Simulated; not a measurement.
Reactions of ClF₃Ti (`[F][Ti]([F])([F])[Cl]`).

Isolated molecules relaxed with PBE0-D4/def2-TZVP; ΔE leaves out vibrations. CCSD(T)/CBS is the MP2 limit (def2-TZVPP, def2-QZVPP) plus CCSD(T) − MP2 in def2-TZVPP, frozen cores. This one scheme is used for every species. def2 core potentials past Kr. For Ga, Te, Ti outer-core shells are correlated without core-valence functions, which leaves a few kJ/mol of doubt a bond. Scalar relativity is left out up to krypton. Each species was taken in one conformer, which may not be the lowest.

**Question.** Order these by ΔE at CCSD(T)/CBS, lowest first. (Estimate.)
A. `[F][Ti]([F])([F])[Cl]` + `CS[SiH3]` → `C[S][Ti]([F])([F])[Cl]` + `F[SiH3]`
B. `[F][Ti]([F])([F])[Cl]` + NH₃ → `[NH2][Ti]([F])([F])[F]` + HCl
C. `[F][Ti]([F])([F])[Cl]` + `C#C` → `C#[C][Ti]([F])([F])[Cl]` + H–F
D. `[F][Ti]([F])([F])[Cl]` + `C#CC[TeH]` → `C#[C][Ti]([F])([F])[Cl]` + `FC[TeH]`
E. `[F][Ti]([F])([F])[Cl]` + `C#C[SiH2]F` → `C#[C][Ti]([F])([F])[Cl]` + `F[SiH2]F`
F. `[F][Ti]([F])([F])[Cl]` + `CC1=CC(C(F)(F)F)=[O+][Ga-]([CH3])([CH3])[O]1` → `CC1=CC(C(F)(F)F)=[O+][Ti-]([F])([F])([Cl])[O]1` + `[CH3][Ga]([CH3])[F]`

**Answer.** A (-0.15 eV), E (+0.23 eV), F (+0.51 eV), B (+0.73 eV), C (+1.37 eV), D (+2.19 eV).

Largest T1 diagnostic: 0.025, for `C[S][Ti]([F])([F])[Cl]`.

Wall-clock times of runs on species here: PBE0-D4/def2-TZVP vibrational analysis (15 runs), 1.2 s to 4.4 min each. They ran on 2 to 4 threads of various AMD EPYC, Arm Neoverse and Intel Xeon processors (where recorded), plus one NVIDIA H100 GPU for one of the runs. Some shared hosts and GPUs; development build.
